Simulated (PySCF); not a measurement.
A structure optimised at GFN2-xTB (Å):
```
atom  x, y, z in Å
C1     2.8305    1.9772    0.6706
C2     3.3848    0.7914    0.9142
C3     2.7686   -0.4292    0.5947
C4     2.2501   -1.4876    0.3191
C5     1.6513   -2.7105   -0.0050
C6     0.3643   -2.8255   -0.3827
C7    -0.5102   -1.7313   -0.4713
C8    -1.2677   -0.7973   -0.5444
C9    -2.1548    0.3502   -0.5810
C10   -1.3419    1.6335   -0.3904
C11   -3.2264    0.2118    0.5049
H12    3.3304    2.8966    0.9234
H13    1.8614    2.0589    0.2072
H14    4.3620    0.7168    1.3783
H15    2.2805   -3.5897    0.0621
H16   -0.0499   -3.7959   -0.6264
H17   -2.6462    0.3784   -1.5625
H18   -0.6046    1.7373   -1.1839
H19   -0.8209    1.6052    0.5648
H20   -1.9975    2.5019   -0.4066
H21   -3.8040   -0.6983    0.3590
H22   -2.7613    0.1701    1.4875
H23   -3.9033    1.0629    0.4750
```

Neutral, closed shell.

Task: Read off the bonds between heavy atoms and their formal orders.

Result: C1–C2 1.33 Å (double); C2–C3 1.40 Å (single); C3–C4 1.21 Å (triple); C4–C5 1.40 Å (single); C5–C6 1.35 Å (double); C6–C7 1.40 Å (single); C7–C8 1.20 Å (triple); C8–C9 1.45 Å (single); C9–C10 1.53 Å (single); C9–C11 1.53 Å (single). Bonds to hydrogen (Å): C1–H12 1.08; C1–H13 1.08; C2–H14 1.08; C5–H15 1.08; C6–H16 1.08; C9–H17 1.10; C10–H18 1.09; C10–H19 1.09; C10–H20 1.09; C11–H21 1.09; C11–H22 1.09; C11–H23 1.09.

Task: Give the structure as a SMILES string.

Result: `C=CC#C/C=C\C#CC(C)C`, C11H12. Among its features: alkyne and C=C double bond.

Task: What is the point group of this geometry?

Result: C1 (no symmetry element, even within 0.4 Å).

Task: Describe the place of each heavy atom.

Result: C1: terminal =CH2 carbon; C2: alkene CH carbon; C3: alkyne carbon; C4: alkyne carbon; C5: alkene CH carbon; C6: alkene CH carbon; C7: alkyne carbon; C8: alkyne carbon; C9: propargylic carbon; C10/C11: methyl carbon.

Task: What is the arrangement about C1?

Result: It has 3 neighbours (C2, H12, H13) and is planar (angles 121.6°, 121.4° and 117.0°, sum 360.0°, 0.00 Å off the plane of its three neighbours).

Task: What is the arrangement about C10?

Result: It has 4 neighbours (C9, H18, H19, H20) and is tetrahedral (angles from 108.5° to 110.4°).

These are computed values.

The PBE0/pcSseg-1 NMR shielding run behind this (23 atoms in its input) took 62 s on one thread (processor not recorded).
